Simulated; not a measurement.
Reactions of C₂H₆FIn (`C[CH2][InH][F]`).

Gas-phase electronic energies from the program, PBE0-D4/def2-TZVP geometries. CBS: MP2 limit from def2 TZ/QZ plus the TZ coupled-cluster correction, frozen cores. This one scheme is used for every species. Functionals use def2-TZVPP. Elements past krypton have def2 core potentials. For In, Mg outer-core shells are correlated without core-valence functions, which leaves a few kJ/mol of doubt a bond. Each species was taken in one conformer, which may not be the lowest.

```json
{"reaction": "`C[CH2][InH][F]` + H₂O → `[OH][InH][F]` + `CC`", "MP2/CBS(def2) (kJ/mol)": "-43", "HF/CBS(def2) (kJ/mol)": "-65", "ωB97X-V (kJ/mol)": "-53"}
{"reaction": "`C[CH2][InH][F]` + `[Cl][Mg][Cl]` → `[F][InH][Cl]` + `C[CH2][Mg][Cl]`", "MP2/CBS(def2) (kJ/mol)": "94", "HF/CBS(def2) (kJ/mol)": "87", "ωB97X-V (kJ/mol)": "88"}
{"reaction": "`C[CH2][InH][F]` + `OC(=S)N[SiH3]` → `O[C](=S)[InH][F]` + `CCN[SiH3]`", "MP2/CBS(def2) (kJ/mol)": "99", "HF/CBS(def2) (kJ/mol)": "111", "ωB97X-V (kJ/mol)": "99"}
{"reaction": "`C[CH2][InH][F]` + `OC(F)(F)F` → `CCOC(F)(F)F` + `[F][InH2]`", "MP2/CBS(def2) (kJ/mol)": "63", "HF/CBS(def2) (kJ/mol)": "23", "ωB97X-V (kJ/mol)": "35"}
```

(1) Give the CCSD(T)/CBS values in the same order. (Estimate.)

Largest T1 diagnostic: 0.019, for `O[C](=S)[InH][F]`.

## Answers

(1) Computed: -46, 89, 93, 51 kJ/mol.

Wall-clock times of runs on species here: PBE0-D4/def2-TZVP vibrational analysis (11 runs), 0.8 s to 5 min each. They ran on 2 to 4 threads of various AMD EPYC, Arm Neoverse and Intel Xeon processors (where recorded), plus one NVIDIA H100 GPU for one of the runs. Some shared hosts and GPUs; development build.
